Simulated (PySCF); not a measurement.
SMILES [B](C)([Ge]([Cl])([Cl])[Cl])C (CAM-B3LYP/def2-SVP optimised geometry):

```
13

Ge     0.026     0.085     0.000
Cl    -0.590     2.161     0.000
Cl    -0.588    -0.739    -1.900
Cl     2.188     0.085     0.000
B     -0.792    -0.885     1.656
C     -2.121    -1.656     1.436
C     -0.065    -0.641     3.007
H     -2.909    -0.875     1.413
H     -2.378    -2.352     2.248
H     -2.188    -2.161     0.460
H     -0.436    -1.255     3.840
H     -0.216     0.424     3.269
H      1.027    -0.755     2.913
```

Calculation: PySCF 2.14.0 with CAM-B3LYP/def2-TZVP.

Question: What are the frontier orbital energies and the dipole moment?

Answer: HOMO-2 -10.50 eV, HOMO-1 -10.29 eV, HOMO -9.52 eV, LUMO -1.17 eV, LUMO+1 0.14 eV; dipole moment 4.05 D.

On the same geometry PySCF with PBE/def2-TZVP gives HOMO-2 -7.68 eV, HOMO-1 -7.47 eV, HOMO -7.02 eV, LUMO -3.22 eV, LUMO+1 -1.85 eV; dipole moment 4.00 D.

Meta-Löwdin charges at CAM-B3LYP/def2-TZVP: Ge1 0.83, Cl2 -0.30, Cl3 -0.30, Cl4 -0.30, B5 0.13, C6 -0.45, C7 -0.45, H8 0.15, H9 0.13, H10 0.14, H11 0.12, H12 0.15, H13 0.14.
